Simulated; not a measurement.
Ac4+, configuration [Hg] 6p5. Calculated with a radial shooting solver on a logarithmic mesh with Libxc functionals: scalar-relativistic Kohn-Sham, LDA (Slater exchange, Perdew-Zunger correlation), spin-unpolarised, spherical densities, finite nucleus; Fermi nuclear charge, rms radius 5.6697 fm.

Normalised radial functions P(r) = r R(r), r in bohr:

```
   r/bohr * 5s (the largest magnitude, 1.38, reaches the edge; | marks zero)
 0.002119                             |   *
 0.002849                             |    *
 0.003831                             |    *
  0.00511                             |    *
  0.00687                             |    *
 0.009236                             |   *
  0.01232                             |  *
  0.01656                             *
  0.02227                         *   |
   0.0297                      *      |
  0.03993                     *       |
  0.05368                        *    |
  0.07218                             | *
  0.09627                             |         *
   0.1294                             |          *
    0.174                             *
   0.2321               *             |
    0.312               *             |
   0.4195                             |    *
   0.5595                             |                       *
   0.7523                             |                          *
    1.011                             |               *
     1.36                             |    *
    1.814                             |*
    2.438                             *
    3.278                             *
    4.373                             *
    5.879                             *
```

5s: eigenvalue -297.87 eV, 4 radial nodes at r = 0.0163, 0.0669, 0.173, 0.395 bohr, <r> = 0.714 bohr, 90 % of the charge inside 1.01 bohr.

Run time: the calculation behind this took 0.16 s on one thread (processor not recorded).
